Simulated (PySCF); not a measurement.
A series of related molecules.

All values: CAM-B3LYP/def2-SVPD (PySCF) at PBE0-D3(BJ)/def2-SVP geometries, gas phase, one conformer each. Core orbitals are frozen in the response; Δα² is half the sum of the squared differences of the principal polarisabilities. The calculation is non-relativistic, for gallium too.

Task: Rank by mean static polarisability, lowest first.
A. `C1CC[O+](C1)[GaH2-][CH2]C`
B. `C/N=[CH]/[GaH2-][O+]1CCCC1`
C. `[SiH3][NH][GaH2-][O+]1CCCC1`

Result: A (15.69 Å³), C (16.85 Å³), B (17.17 Å³).

Task: Rank by dipole moment, lowest first.
A. `[SiH3:1][NH:2][GaH2-:3][O+:4]1[CH2:5][CH2:6][CH2:7][CH2:8]1` with Si1–N2–Ga3–O4 87°, N2–Ga3–O4–C5 13°, Ga3–O4–C5–C6 -106°, O4–C5–C6–C7 -12°, C5–C6–C7–C8 -12°, C6–C7–C8–O4 32°
B. `[CH3:1]/[N:2]=[CH:3]/[GaH2-:4][O+:5]1[CH2:6][CH2:7][CH2:8][CH2:9]1` with N2–C3–Ga4–O5 -175°, C3–Ga4–O5–C6 -148°, Ga4–O5–C6–C7 -102°, O5–C6–C7–C8 -15°, C6–C7–C8–C9 -8°, C7–C8–C9–O5 29°
C. `[SiH3:1][O:2][GaH2-:3][O+:4]1[CH2:5][CH2:6][CH2:7][CH2:8]1` with Si1–O2–Ga3–O4 108°, O2–Ga3–O4–C5 55°, Ga3–O4–C5–C6 -96°, O4–C5–C6–C7 -24°, C5–C6–C7–C8 1°, C6–C7–C8–O4 21°

Result: A (3.98 D), C (4.40 D), B (5.76 D).

Task: Rank by HOMO–LUMO gap, highest first.
A. `C/N=[CH]/[GaH2-][O+]1CCCC1`
B. `[SiH3][O][GaH2-][O+]1CCCC1`
C. `C1CC[O+]([GaH2-][CH]2CC2)C1`

Result: B (9.92 eV), C (9.25 eV), A (8.31 eV).

All values together:

| SMILES | formula | μ (D) | HOMO (eV) | LUMO (eV) | α (Å³) | Δα (Å³) | electrons | α per electron (Å³) | ΔSCF removal energy (eV) |
| --- | --- | --- | --- | --- | --- | --- | --- | --- | --- |
| C/N=[CH]/[GaH2-][O+]1CCCC1 | C6H14GaNO | 5.76 | -7.47 | 0.84 | 17.17 | 6.16 | 96 | 0.179 | 8.19 |
| C1CC[O+]([GaH2-][CH]2CC2)C1 | C7H15GaO | 4.33 | -8.28 | 0.97 | 16.80 | 3.82 | 96 | 0.175 | 8.94 |
| [SiH3][NH][GaH2-][O+]1CCCC1 | C4H14GaNOSi | 3.98 | -8.21 | 0.95 | 16.85 | 2.13 | 98 | 0.172 | 8.78 |
| [SiH3][O][GaH2-][O+]1CCCC1 | C4H13GaO2Si | 4.40 | -9.01 | 0.91 | 15.90 | 1.10 | 98 | 0.162 | 9.73 |
| C[CH2][GaH2-][O+]1CCCC1 | C6H15GaO | 4.33 | -8.17 | 0.97 | 15.69 | 2.65 | 90 | 0.174 | 8.89 |

Conformers: `[CH3:1]/[N:2]=[CH:3]/[GaH2-:4][O+:5]1[CH2:6][CH2:7][CH2:8][CH2:9]1` with N2–C3–Ga4–O5 -175°, C3–Ga4–O5–C6 -148°, Ga4–O5–C6–C7 -102°, O5–C6–C7–C8 -15°, C6–C7–C8–C9 -8°, C7–C8–C9–O5 29°; `[CH2:1]1[CH2:2][CH2:3][O+:4]([GaH2-:5][CH:6]2[CH2:7][CH2:8]2)[CH2:9]1` with C3–O4–Ga5–C6 43°, O4–Ga5–C6–C7 54°, C9–C1–C2–C3 -12°, C1–C2–C3–O4 32°, C2–C3–O4–Ga5 90°, Ga5–C6–C7–C8 108°; `[SiH3:1][NH:2][GaH2-:3][O+:4]1[CH2:5][CH2:6][CH2:7][CH2:8]1` with Si1–N2–Ga3–O4 87°, N2–Ga3–O4–C5 13°, Ga3–O4–C5–C6 -106°, O4–C5–C6–C7 -12°, C5–C6–C7–C8 -12°, C6–C7–C8–O4 32°; `[SiH3:1][O:2][GaH2-:3][O+:4]1[CH2:5][CH2:6][CH2:7][CH2:8]1` with Si1–O2–Ga3–O4 108°, O2–Ga3–O4–C5 55°, Ga3–O4–C5–C6 -96°, O4–C5–C6–C7 -24°, C5–C6–C7–C8 1°, C6–C7–C8–O4 21°; `[CH3:1][CH2:2][GaH2-:3][O+:4]1[CH2:5][CH2:6][CH2:7][CH2:8]1` with C1–C2–Ga3–O4 88°, C2–Ga3–O4–C5 -31°, Ga3–O4–C5–C6 -103°, O4–C5–C6–C7 -11°, C5–C6–C7–C8 -12°, C6–C7–C8–O4 32°.

Task: By how much does the ΔSCF value exceed −ε(HOMO) over the species that have both?

Result: By 0.57 to 0.72 eV, 0.68 eV on average, over 5 species.

Time and hardware: 5 timed runs behind this (TDDFT CAM-B3LYP/def2-SVPD; inputs of 21 to 24 atoms) took 4.2 to 12 min of wall time each (median 10 min), on one thread of Arm Neoverse N1 or Arm Neoverse V2. The hosts were shared, so the times are rough.
